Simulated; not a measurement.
`S=C[SiH2]Br` + `OCF` → `FCO[SiH2]Br` + `C=S`  (ligand exchange at the Si–C bond)

Program: an electronic-structure code. Geometries: PBE0-D4/def2-TZVP. ΔE: electronic, gas phase. CCSD(T)/CBS is the MP2 limit (def2-TZVPP, def2-QZVPP) plus CCSD(T) − MP2 in def2-TZVPP, frozen cores. This one scheme is used for every species. Functionals use def2-TZVPP. For Br outer-core shells are correlated without core-valence functions, which leaves a few kJ/mol of doubt a bond. Scalar relativity is left out up to krypton. Each species was taken in one conformer, which may not be the lowest.

```tsv
species	ωB97X-V energy (Eh)
`S=C[SiH2]Br`	-3301.44645
`OCF`	-214.99462
`FCO[SiH2]Br`	-3079.06439
`C=S`	-437.41275
```

Q: Work out ΔE.

A: ΔE = (-3079.06439) + (-437.41275) − (-3301.44645) − (-214.99462) = -0.03607 Eh = -94.7 kJ/mol. CCSD(T)/CBS gives -92.4 kJ/mol.

Largest T1 diagnostic among the species: 0.016.

From PBE to PBE0 (25 % exact exchange), in def2-TZVPP and without D4, ΔE moves by −5.9 kJ/mol. In def2-TZVPP, CCSD(T) changes the Hartree–Fock value by +16.9 kJ/mol (the triples alone add +3.0 kJ/mol) and MP2 changes it by +17.8 kJ/mol.

Wall-clock times of runs on species here (4 to 9 atoms): PBE0-D4/def2-TZVPP single point (4 runs), 0.6 to 5.5 s each; CCSD(T)/def2-TZVPP single point (4 runs), 1.8 s to 2.4 min each. They ran on 2 to 4 threads of Arm Neoverse V1 or Intel Xeon 6975P-C (where recorded). Some hosts were shared, so the times are rough. The program was a development build.
